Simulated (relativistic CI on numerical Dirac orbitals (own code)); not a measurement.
Calculated at this level of theory: Dirac-Coulomb-Breit CI, orbitals from a KLI potential per configuration, a model potential for QED, unscaled Slater integrals (own radial code, finite nucleus).

The strongest absorption lines from the ground level of an ion, among the configurations computed and to levels below about 2070 eV (vacuum wavelength in nm, gf): 1.4249 (0.0087), 1.4330 (0.01), 1.4395 (0.0029), 1.8157 (1.6), 1.8573 (0.014), 1.8615 (1.7), 1.9311 (0.012), 1.9996 (0.42).

Q: Which ion is it?
A. Pa LXVIII
B. Lr LXXX
C. Bk LXXIV
D. At LXII

A: A. Pa LXVIII has 24 electrons and the ground level 3s2 3p6 3d6 3F_4; the strongest line goes to 3s2 3p5 3d7 3F°_4. The pattern of lines fixes the number of electrons, and along that sequence the line energies rise steadily with the charge (about as its square where n changes within one kind of shell, about linearly where n is kept but much faster in heavy ions where fine structure, which grows about as Z⁴, sets the gap, and irregularly where shells cross), which fixes Z. Configurations outside the model, such as inner-shell arrays, can give stronger lines. At this charge energies of transitions that change n are usually good to better than 1 %, and those within a shell (Δn = 0) to a few per cent.

LS names give the leading component of a level, which can be under half, so a name can repeat, a term be missing and a line seem to break the LS rules.

The run behind this took 1.1 s (wall time) on one thread (processor not recorded).
